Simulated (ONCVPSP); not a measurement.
## Pseudopotential generation for scandium (Sc): ONCV, PBE, scalar-relativistic.

ONCVPSP 4.0.1 input, shortened (lines: element, Z, core and valence counts, functional; n l f; lmax; l rc ep ncon nbas qcut; lloc lpopt rc5 dvloc0; l nproj debl; icmod fcfact rcfact), PBE, scalar-relativistic:

```
  Sc 21.00    3    4        4      upf
    1    0    2.00
    2    0    2.00
    2    1    6.00
    3    0    2.00
    3    1    6.00
    3    2    1.00
    4    0    2.00
    2
    0    1.90    0.00    3    6    5.50
    1    1.50    0.00    5    9    8.10
    2    1.35    0.00    5    9    8.10
    4    4    1.25    3.00
    0    2    1.50
    1    2    1.70
    2    1    0.90
    1    0.30    0.00
```

All-electron outer shells of the reference configuration (PBE, scalar-relativistic, ld1.x):

```csv
shell,level (eV),outermost node (bohr),outermost maximum (bohr)
2p,-388.26,–,0.23
3s,-55.04,0.42,0.92
3p,-33.63,0.39,0.97
4s,-4.18,1.33,3.14
3d,-3.23,–,1.10
```

Question: Does the generator finish with these settings?

Answer: Yes, a potential is produced and its reference levels are reproduced.

Question: Estimate the cutoffs (Ha) at which the residual kinetic energy of the hardest occupied pseudo-wave falls to 1 and 0.1 mHa per electron.

Answer: 80 Ha and 153 Ha.

Question: What does a ghost test show?

Answer: No bound ghost flagged; no localised positive-energy state flagged.

Question: Which valence shell sets the plane-wave cutoff?

Answer: 3d: 80 Ha for 1 mHa per electron, against 16 Ha for 3p.

Its largest configuration-test error is -3.6 meV (3s2 3p6 3d1 4s0). 1 of 4 tests not solved or not reliable.

Run time: the ONCVPSP run behind this took 3 s on one thread (processor not recorded).
